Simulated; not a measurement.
All-electron atom: Es4+ in [Rn] 5f9.

Calculated with a radial shooting solver on a logarithmic mesh with Libxc functionals: scalar-relativistic Kohn-Sham, r2SCAN, spin-unpolarised, spherical densities, finite nucleus; meta-GGA in the generalised Kohn-Sham scheme; Fermi nuclear charge, rms radius 5.85 fm (estimated from 0.836 A^(1/3) + 0.57 fm).

Energy parts (eV):
total: -919618.22
kinetic: 1117655.06
electron-nucleus: -2356823.48
Hartree: 334203.98
exchange-correlation: -14653.79

Orbitals (lengths in bohr, moments of r in powers of bohr; <r^-3> diverges for s and p1/2; r(max) is where P^2 peaks):
[
 {"orbital": "1s", "occ.": "2", "eigenvalue (eV)": "-139184.4", "r(max)": "0.007063", "<1/r>": "140.8", "<r>": "0.01220", "<r^-3>": "-"},
 {"orbital": "2s", "occ.": "2", "eigenvalue (eV)": "-26863.46", "r(max)": "0.04295", "<1/r>": "33.28", "<r>": "0.05114", "<r^-3>": "-"},
 {"orbital": "2p", "occ.": "6", "eigenvalue (eV)": "-21700.41", "r(max)": "0.03756", "<1/r>": "26.56", "<r>": "0.04873", "<r^-3>": "65370"},
 {"orbital": "3s", "occ.": "2", "eigenvalue (eV)": "-6991.108", "r(max)": "0.1222", "<1/r>": "12.18", "<r>": "0.1321", "<r^-3>": "-"},
 {"orbital": "3p", "occ.": "6", "eigenvalue (eV)": "-5577.775", "r(max)": "0.1268", "<1/r>": "10.32", "<r>": "0.1381", "<r^-3>": "16360"},
 {"orbital": "3d", "occ.": "10", "eigenvalue (eV)": "-4484.003", "r(max)": "0.1042", "<1/r>": "9.472", "<r>": "0.1263", "<r^-3>": "1685"},
 {"orbital": "4s", "occ.": "2", "eigenvalue (eV)": "-1899.310", "r(max)": "0.2712", "<1/r>": "5.331", "<r>": "0.2840", "<r^-3>": "-"},
 {"orbital": "4p", "occ.": "6", "eigenvalue (eV)": "-1437.755", "r(max)": "0.2933", "<1/r>": "4.600", "<r>": "0.3089", "<r^-3>": "4474"},
 {"orbital": "4d", "occ.": "10", "eigenvalue (eV)": "-1018.924", "r(max)": "0.2959", "<1/r>": "4.147", "<r>": "0.3195", "<r^-3>": "426.6"},
 {"orbital": "4f", "occ.": "14", "eigenvalue (eV)": "-593.3787", "r(max)": "0.2540", "<1/r>": "3.805", "<r>": "0.3101", "<r^-3>": "97.90"},
 {"orbital": "5s", "occ.": "2", "eigenvalue (eV)": "-472.4311", "r(max)": "0.5543", "<1/r>": "2.449", "<r>": "0.5794", "<r^-3>": "-"},
 {"orbital": "5p", "occ.": "6", "eigenvalue (eV)": "-325.5186", "r(max)": "0.6189", "<1/r>": "2.092", "<r>": "0.6548", "<r^-3>": "1133"},
 {"orbital": "5d", "occ.": "10", "eigenvalue (eV)": "-182.1180", "r(max)": "0.6891", "<1/r>": "1.763", "<r>": "0.7546", "<r^-3>": "91.66"},
 {"orbital": "5f", "occ.": "9", "eigenvalue (eV)": "-50.2460", "r(max)": "0.8325", "<1/r>": "1.253", "<r>": "1.048", "<r^-3>": "11.89"},
 {"orbital": "6s", "occ.": "2", "eigenvalue (eV)": "-103.8630", "r(max)": "1.155", "<1/r>": "1.063", "<r>": "1.251", "<r^-3>": "-"},
 {"orbital": "6p", "occ.": "6", "eigenvalue (eV)": "-67.3632", "r(max)": "1.380", "<1/r>": "0.8480", "<r>": "1.524", "<r^-3>": "195.5"}
]

The highest occupied level is 5f at -50.246 eV. The electron density at the nucleus is 1.255e+07 e/bohr^3 (large components only).

Run time: the calculation behind this took 0.18 s (wall time) on one thread (processor not recorded).
